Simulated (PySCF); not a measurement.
PySCF job for CH₈FNSi₂, SMILES C[SiH2][Si@@H](N)F, PBE/def2-TZVP. Geometry: TPSSh-D3(BJ)/def2-SVP. The structure was generated by enumeration; whether it is a known compound was not checked. One conformer was computed; it need not be the lowest.

```python
import numpy as np
from pyscf import gto, scf, dft, lo
from pyscf.data import radii
from pyscf.prop.polarizability import rks as pol

mol = gto.M(
    atom='''
    C     1.99432284    0.63823192   -1.55712121
    Si    0.68174164   -0.63257335   -1.06250693
    Si   -0.39152408    0.04918697    0.90416482
    N    -1.19857484    1.53259406    0.56152716
    F    -1.39456001   -1.16142864    1.39127139
    H     2.45914513    0.37784592   -2.52144711
    H     1.53931497    1.63752999   -1.64763527
    H     2.79003327    0.69569367   -0.79704105
    H     1.29233938   -1.98294924   -0.89456267
    H    -0.35247714   -0.73634765   -2.13685689
    H     0.50500667    0.31359429    2.05979080
    H    -1.53712147    2.13291530    1.31059281
    H    -1.78416000    1.62443511   -0.26545640
    ''',
    basis='def2-TZVP',
    charge=0,
    spin=0,
    max_memory=1600,
    verbose=4,
)
mf = dft.RKS(mol, xc='pbe').density_fit(auxbasis='def2-universal-jkfit')
mf.grids.level = 3
mf.conv_tol = 1e-10
mf.max_cycle = 100
mf.kernel()
mf.analyze()

# [left out here: the lines that compute and print the populations, bond orders and multipoles]
```

Program output:

```
PySCF version 2.14.0

[INPUT] verbose = 4
[INPUT] num. atoms = 13
[INPUT] num. electrons = 58
[INPUT] charge = 0
[INPUT] spin (= nelec alpha-beta = 2S) = 0
[INPUT] symmetry False subgroup None
[INPUT] Mole.unit = angstrom
[INPUT] Symbol           X                Y                Z      unit          X                Y                Z       unit  Magmom
[INPUT]  1 C      1.994322840000   0.638231920000  -1.557121210000 AA    3.768723971565   1.206083532755  -2.942532629651 Bohr   0.0
[INPUT]  2 Si     0.681741640000  -0.632573350000  -1.062506930000 AA    1.288304987312  -1.195390385199  -2.007847103152 Bohr   0.0
[INPUT]  3 Si    -0.391524080000   0.049186970000   0.904164820000 AA   -0.739873282372   0.092949902197   1.708623881267 Bohr   0.0
[INPUT]  4 N     -1.198574840000   1.532594060000   0.561527160000 AA   -2.264978187394   2.896183033535   1.061132543905 Bohr   0.0
[INPUT]  5 F     -1.394560010000  -1.161428640000   1.391271390000 AA   -2.635336483171  -2.194782042826   2.629121892043 Bohr   0.0
[INPUT]  6 H      2.459145130000   0.377845920000  -2.521447110000 AA    4.647110796258   0.714025306084  -4.764844475476 Bohr   0.0
[INPUT]  7 H      1.539314970000   1.637529990000  -1.647635270000 AA    2.908883712743   3.094483201862  -3.113579413474 Bohr   0.0
[INPUT]  8 H      2.790033270000   0.695693670000  -0.797041050000 AA    5.272398758725   1.314670502894  -1.506189294536 Bohr   0.0
[INPUT]  9 H      1.292339380000  -1.982949240000  -0.894562670000 AA    2.442167488190  -3.747230982514  -1.690478447560 Bohr   0.0
[INPUT] 10 H     -0.352477140000  -0.736347650000  -2.136856890000 AA   -0.666085259770  -1.391495390967  -4.038074289490 Bohr   0.0
[INPUT] 11 H      0.505006670000   0.313594290000   2.059790800000 AA    0.954324297379   0.592607322327   3.892440485899 Bohr   0.0
[INPUT] 12 H     -1.537121470000   2.132915300000   1.310592810000 AA   -2.904738598489   4.030625763895   2.476661471724 Bohr   0.0
[INPUT] 13 H     -1.784160000000   1.624435110000  -0.265456400000 AA   -3.371573762404   3.069737465028  -0.501639894013 Bohr   0.0

nuclear repulsion = 298.294336053088
number of shells = 91
number of NR pGTOs = 328
number of NR cGTOs = 215
basis = def2-TZVP
ecp = {}


[settings echo left out]
init E= -776.144976429471
  HOMO = -0.296187381457793  LUMO = -0.0727193325630799  gap/eV = 6.08088
cycle= 1 E= -776.039257520631  delta_E= 0.106  |g|= 0.849  |ddm|= 2.62
  HOMO = -0.132512385278675  LUMO = -0.012406064834569  gap/eV = 3.26826
cycle= 2 E= -775.625132898419  delta_E= 0.414  |g|= 1.71  |ddm|= 1.82
  HOMO = -0.234142170958088  LUMO = -0.0244659589805304  gap/eV = 5.70558
cycle= 3 E= -776.173270831131  delta_E= -0.548  |g|= 0.175  |ddm|= 1.37
  HOMO = -0.242424534175658  LUMO = -0.031957358541495  gap/eV = 5.72710
cycle= 4 E= -776.17812762846  delta_E= -0.00486  |g|= 0.0868  |ddm|= 0.157
  HOMO = -0.238455305739724  LUMO = -0.0322863637907272  gap/eV = 5.61014
cycle= 5 E= -776.179612682275  delta_E= -0.00149  |g|= 0.0219  |ddm|= 0.0642
  HOMO = -0.240438469585562  LUMO = -0.0311690653684146  gap/eV = 5.69451
cycle= 6 E= -776.179725733879  delta_E= -0.000113  |g|= 0.011  |ddm|= 0.0231
  HOMO = -0.239785097787061  LUMO = -0.0311128751409523  gap/eV = 5.67826
cycle= 7 E= -776.179750532996  delta_E= -2.48e-05  |g|= 0.00187  |ddm|= 0.00691
  HOMO = -0.239936912101975  LUMO = -0.0312119799223591  gap/eV = 5.67969
cycle= 8 E= -776.17975143476  delta_E= -9.02e-07  |g|= 0.000447  |ddm|= 0.00195
  HOMO = -0.239906558357256  LUMO = -0.0311805249840889  gap/eV = 5.67972
cycle= 9 E= -776.179751478826  delta_E= -4.41e-08  |g|= 9.37e-05  |ddm|= 0.000452
  HOMO = -0.23991774406608  LUMO = -0.0311898349940529  gap/eV = 5.67978
cycle= 10 E= -776.179751481841  delta_E= -3.01e-09  |g|= 2.58e-05  |ddm|= 0.000117
  HOMO = -0.239917323021369  LUMO = -0.0311895192174998  gap/eV = 5.67977
cycle= 11 E= -776.179751482031  delta_E= -1.91e-10  |g|= 9.02e-06  |ddm|= 2.85e-05
  HOMO = -0.239917048004395  LUMO = -0.031189166566479  gap/eV = 5.67977
cycle= 12 E= -776.179751482052  delta_E= -2.02e-11  |g|= 1.39e-06  |ddm|= 8.33e-06
  HOMO = -0.239916769105176  LUMO = -0.0311890826038759  gap/eV = 5.67977
Extra cycle  E= -776.179751482053  delta_E= -1.82e-12  |g|= 1.87e-06  |ddm|= 3.35e-06
converged SCF energy = -776.179751482053
**** SCF Summaries ****
Total Energy =                        -776.179751482053348
Nuclear Repulsion Energy =             298.294336053088387
One-electron Energy =                -1667.406907495222868
Two-electron Energy =                  592.932819960081133
Two-electron Coulomb Energy =          660.092006885025398
DFT Exchange-Correlation Energy =      -67.159186924944265
HOMO-LUMO gap [eV] =                     5.679769650448414
**** MO energy ****
MO #1   energy= -65.4270028431572  occ= 2
MO #2   energy= -65.388680501162   occ= 2
MO #3   energy= -24.2260016859415  occ= 2
MO #4   energy= -13.9780332064417  occ= 2
MO #5   energy= -9.8775414816601   occ= 2
[...]
pop of  1 Si 5py          0.00060
pop of  1 Si 5pz          0.00037
pop of  1 Si 6px          0.00009
pop of  1 Si 6py          0.00009
pop of  1 Si 6pz          0.00005
pop of  1 Si 3dxy         0.00550
pop of  1 Si 3dyz         0.00327
pop of  1 Si 3dz^2        0.00487
pop of  1 Si 3dxz         0.00712
pop of  1 Si 3dx2-y2      0.00460
pop of  1 Si 4dxy         0.00128
pop of  1 Si 4dyz         0.00052
pop of  1 Si 4dz^2        0.00128
pop of  1 Si 4dxz         0.00224
pop of  1 Si 4dx2-y2      0.00150
pop of  1 Si 4f-3         0.00020
pop of  1 Si 4f-2         0.00049
pop of  1 Si 4f-1         0.00035
pop of  1 Si 4f+0         0.00026
pop of  1 Si 4f+1         0.00098
pop of  1 Si 4f+2         0.00027
pop of  1 Si 4f+3         0.00061
pop of  2 Si 1s           1.99998
pop of  2 Si 2s           1.99958
pop of  2 Si 3s           1.01362
pop of  2 Si 4s           0.00536
pop of  2 Si 5s           0.00042
pop of  2 Si 2px          1.99979
pop of  2 Si 2py          1.99979
pop of  2 Si 2pz          1.99980
pop of  2 Si 3px          0.63826
pop of  2 Si 3py          0.53793
pop of  2 Si 3pz          0.84593
pop of  2 Si 4px          0.01087
pop of  2 Si 4py          0.01066
pop of  2 Si 4pz          0.01052
pop of  2 Si 5px          0.00101
pop of  2 Si 5py          0.00180
pop of  2 Si 5pz          0.00040
pop of  2 Si 6px          0.00013
pop of  2 Si 6py          0.00022
pop of  2 Si 6pz          0.00007
pop of  2 Si 3dxy         0.01222
pop of  2 Si 3dyz         0.00894
pop of  2 Si 3dz^2        0.00765
pop of  2 Si 3dxz         0.01218
pop of  2 Si 3dx2-y2      0.01609
pop of  2 Si 4dxy         0.00302
pop of  2 Si 4dyz         0.00208
pop of  2 Si 4dz^2        0.00211
pop of  2 Si 4dxz         0.00272
pop of  2 Si 4dx2-y2      0.00180
pop of  2 Si 4f-3         0.00100
pop of  2 Si 4f-2         0.00084
pop of  2 Si 4f-1         0.00036
pop of  2 Si 4f+0         0.00028
pop of  2 Si 4f+1         0.00080
pop of  2 Si 4f+2         0.00048
pop of  2 Si 4f+3         0.00060
pop of  3 N 1s            1.99989
pop of  3 N 2s            1.33563
pop of  3 N 3s            0.00215
pop of  3 N 4s            0.00203
pop of  3 N 5s            0.00015
pop of  3 N 2px           1.56542
pop of  3 N 2py           1.47036
pop of  3 N 2pz           1.28703
pop of  3 N 3px           0.01396
pop of  3 N 3py           0.00930
pop of  3 N 3pz           0.00364
pop of  3 N 4px           0.00081
pop of  3 N 4py           0.00106
pop of  3 N 4pz           0.00074
pop of  3 N 3dxy          0.00216
pop of  3 N 3dyz          0.00063
pop of  3 N 3dz^2         0.00070
pop of  3 N 3dxz          0.00161
pop of  3 N 3dx2-y2       0.00096
pop of  3 N 4dxy          0.00032
pop of  3 N 4dyz          0.00023
pop of  3 N 4dz^2         0.00007
pop of  3 N 4dxz          0.00012
pop of  3 N 4dx2-y2       0.00018
pop of  3 N 4f-3          0.00026
pop of  3 N 4f-2          0.00037
pop of  3 N 4f-1          0.00027
pop of  3 N 4f+0          0.00006
pop of  3 N 4f+1          0.00050
pop of  3 N 4f+2          0.00028
pop of  3 N 4f+3          0.00040
pop of  4 F 1s            1.99995
pop of  4 F 2s            1.85926
pop of  4 F 3s            0.00353
pop of  4 F 4s            0.00047
pop of  4 F 5s            0.00009
pop of  4 F 2px           1.86362
pop of  4 F 2py           1.84285
pop of  4 F 2pz           1.91491
pop of  4 F 3px           0.00194
pop of  4 F 3py           0.00156
pop of  4 F 3pz           0.00320
pop of  4 F 4px           0.00041
pop of  4 F 4py           0.00083
pop of  4 F 4pz           0.00018
pop of  4 F 3dxy          0.00263
pop of  4 F 3dyz          0.00124
pop of  4 F 3dz^2         0.00092
pop of  4 F 3dxz          0.00091
pop of  4 F 3dx2-y2       0.00145
pop of  4 F 4dxy          0.00051
pop of  4 F 4dyz          0.00022
pop of  4 F 4dz^2         0.00017
pop of  4 F 4dxz          0.00016
pop of  4 F 4dx2-y2       0.00024
pop of  4 F 4f-3          0.00005
pop of  4 F 4f-2          0.00006
pop of  4 F 4f-1          0.00002
pop of  4 F 4f+0          0.00003
pop of  4 F 4f+1          0.00002
pop of  4 F 4f+2          0.00001
pop of  4 F 4f+3          0.00007
pop of  5 H 1s            0.85925
pop of  5 H 2s            0.00378
pop of  5 H 3s            0.00236
pop of  5 H 2px           0.00017
pop of  5 H 2py           0.00012
pop of  5 H 2pz           0.00039
pop of  6 H 1s            0.85845
pop of  6 H 2s            0.00414
pop of  6 H 3s            0.00242
pop of  6 H 2px           0.00016
pop of  6 H 2py           0.00047
pop of  6 H 2pz           0.00004
pop of  7 H 1s            0.86067
pop of  7 H 2s            0.00368
pop of  7 H 3s            0.00236
pop of  7 H 2px           0.00033
pop of  7 H 2py           0.00008
pop of  7 H 2pz           0.00025
pop of  8 H 1s            1.06493
pop of  8 H 2s            0.00305
pop of  8 H 3s            0.00050
pop of  8 H 2px           0.00056
pop of  8 H 2py           0.00238
pop of  8 H 2pz           0.00005
pop of  9 H 1s            1.06977
pop of  9 H 2s            0.00287
pop of  9 H 3s            0.00050
pop of  9 H 2px           0.00128
pop of  9 H 2py           0.00004
pop of  9 H 2pz           0.00154
pop of  10 H 1s           1.10021
pop of  10 H 2s           0.00345
pop of  10 H 3s           0.00094
pop of  10 H 2px          0.00127
pop of  10 H 2py          0.00028
pop of  10 H 2pz          0.00259
pop of  11 H 1s           0.74838
pop of  11 H 2s           0.00524
pop of  11 H 3s           0.00403
pop of  11 H 2px          0.00092
pop of  11 H 2py          0.00082
pop of  11 H 2pz          0.00048
pop of  12 H 1s           0.74985
pop of  12 H 2s           0.00503
pop of  12 H 3s           0.00400
pop of  12 H 2px          0.00105
pop of  12 H 2py          0.00067
pop of  12 H 2pz          0.00056
 [note: PySCF takes these on meta-Lowdin orbitals]
 ** Mulliken atomic charges  **
charge of    0C =     -0.57406
charge of    1Si =      0.30254
charge of    2Si =      0.85070
charge of    3N =     -0.70128
charge of    4F =     -0.50151
charge of    5H =      0.13393
charge of    6H =      0.13432
charge of    7H =      0.13262
charge of    8H =     -0.07146
charge of    9H =     -0.07600
charge of   10H =     -0.10876
charge of   11H =      0.24012
charge of   12H =      0.23884
Dipole moment(X, Y, Z, Debye):  0.23544,  2.19765, -0.73577
Mulliken charges [-0.465   0.0525  0.5002 -0.5729 -0.2987  0.1395  0.1385  0.1369 -0.0178
 -0.0242 -0.0569  0.2334  0.2345] spin [0. 0. 0. 0. 0. 0. 0. 0. 0. 0. 0. 0. 0.]
lowdin charges [-0.4771  0.1488 -0.0388 -0.2472 -0.0205  0.1305  0.1326  0.1318 -0.0208
 -0.0212 -0.0375  0.1592  0.1603] spin [0. 0. 0. 0. 0. 0. 0. 0. 0. 0. 0. 0. 0.]
meta_lowdin charges [-0.5741  0.3025  0.8507 -0.7013 -0.5015  0.1339  0.1343  0.1326 -0.0715
 -0.076  -0.1088  0.2401  0.2388] spin [0. 0. 0. 0. 0. 0. 0. 0. 0. 0. 0. 0. 0.]
IAO charges [-0.708   0.3977  0.9819 -0.8272 -0.5355  0.162   0.163   0.1609 -0.0969
 -0.1013 -0.1406  0.2724  0.2715] spin [0. 0. 0. 0. 0. 0. 0. 0. 0. 0. 0. 0. 0.]
bond order C1-Si2: Mayer 0.998, Wiberg (Lowdin) 1.261
bond order Si2-Si3: Mayer 0.942, Wiberg (Lowdin) 1.049
bond order Si3-N4: Mayer 1.207, Wiberg (Lowdin) 1.593
bond order Si3-F5: Mayer 1.102, Wiberg (Lowdin) 1.681
bond order C1-H6: Mayer 0.942, Wiberg (Lowdin) 0.903
bond order C1-H7: Mayer 0.945, Wiberg (Lowdin) 0.902
bond order C1-H8: Mayer 0.947, Wiberg (Lowdin) 0.904
bond order Si2-H9: Mayer 0.941, Wiberg (Lowdin) 0.922
bond order Si2-H10: Mayer 0.931, Wiberg (Lowdin) 0.915
bond order Si3-H11: Mayer 0.912, Wiberg (Lowdin) 0.908
bond order N4-H12: Mayer 0.913, Wiberg (Lowdin) 0.949
bond order N4-H13: Mayer 0.914, Wiberg (Lowdin) 0.949
dipole / D [ 0.2354  2.1977 -0.7358] traceless quadrupole (Buckingham) / D A [[ 2.0403 -7.2631  0.8377]
 [-7.2631 -1.3708  3.1481]
 [ 0.8377  3.1481 -0.6695]]
ESP charges [-0.5725  0.2684  0.5898 -0.9875 -0.312   0.1712  0.1544  0.1504 -0.0911
 -0.0741 -0.0873  0.403   0.3872]
Isotropic polarizability 76.544256143
Polarizability anisotropy 4.22901113277
 [note: both in bohr^3. PySCF forms this anisotropy from the diagonal elements alone, so it depends on the orientation; the off-diagonal elements here (xy -2.06, xz -8.15, yz 2.63) make the molecule's true anisotropy much larger]
```

The calculation finished and met its thresholds.
